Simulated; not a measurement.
Reactions of `[SiH3]OC([SiH3])S`.

Isolated molecules relaxed with PBE0-D4/def2-TZVP; ΔE leaves out vibrations. CCSD(T)/CBS adds triple-zeta CCSD(T) − MP2 to the extrapolated MP2 energy (def2 sets, frozen cores). This one scheme is used for every species. DFT in def2-TZVPP. B3LYP here is the variant with VWN-RPA as its local correlation; programs differ in this. def2 core potentials past Kr. For As, In outer-core shells are correlated without core-valence functions, which leaves a few kJ/mol of doubt a bond. Scalar relativity is left out up to krypton. One conformer a species, not always the lowest.

```json
{"reaction": "`[SiH3]OC([SiH3])S` + `N[AsH2]` → `N[AsH][SiH3]` + `OC([SiH3])S`", "CCSD(T)/CBS(def2) (kcal/mol)": "18.0"}
{"reaction": "`[SiH3]OC([SiH3])S` + `[NH2][InH2]` → `N[SiH3]` + `[SiH3]O[CH](S)[InH2]`", "CCSD(T)/CBS(def2) (kcal/mol)": "?"}
{"reaction": "`[SiH3]OC([SiH3])S` + `CN[SiH2]F` → `CN([SiH3])[SiH2]F` + `OC([SiH3])S`", "CCSD(T)/CBS(def2) (kcal/mol)": "?"}
{"reaction": "`[SiH3]OC([SiH3])S` + H–F → `FC([SiH3])S` + `O[SiH3]`", "CCSD(T)/CBS(def2) (kcal/mol)": "2.5"}
{"reaction": "`[SiH3]OC([SiH3])S` + `[OH][AlH2]` → `[AlH2][O][SiH3]` + `[SiH3]OCS`", "CCSD(T)/CBS(def2) (kcal/mol)": "-26.7"}
{"reaction": "`[SiH3]OC([SiH3])S` + `O[SiH2]N[SiH2]Cl` → `[SiH3][SiH2]N[SiH2]Cl` + `OC(S)O[SiH3]`", "CCSD(T)/CBS(def2) (kcal/mol)": "37.3"}
```

(1) Fill in the missing values. (Best estimate.)

Largest T1 diagnostic: 0.016, for `[NH2][InH2]`.

## Answers

(1) The program gave: `[SiH3]OC([SiH3])S` + `[NH2][InH2]` → `N[SiH3]` + `[SiH3]O[CH](S)[InH2]`: -2.8 kcal/mol; `[SiH3]OC([SiH3])S` + `CN[SiH2]F` → `CN([SiH3])[SiH2]F` + `OC([SiH3])S`: +11.9 kcal/mol.

Wall times of runs on species here (2 to 13 atoms): PBE0-D4/def2-TZVPP single point (18 runs), 0.15 to 25 s each on 2 to 4 threads, plus one NVIDIA H100 GPU for one of the runs; PBE0-D4/def2-TZVP vibrational analysis (14 runs), 1.2 s to 6.3 min each on 2 to 4 threads. They ran on various AMD EPYC, Arm Neoverse and Intel Xeon processors (where recorded). Some hosts and some GPUs were shared, so the times are rough. The program was a development build.
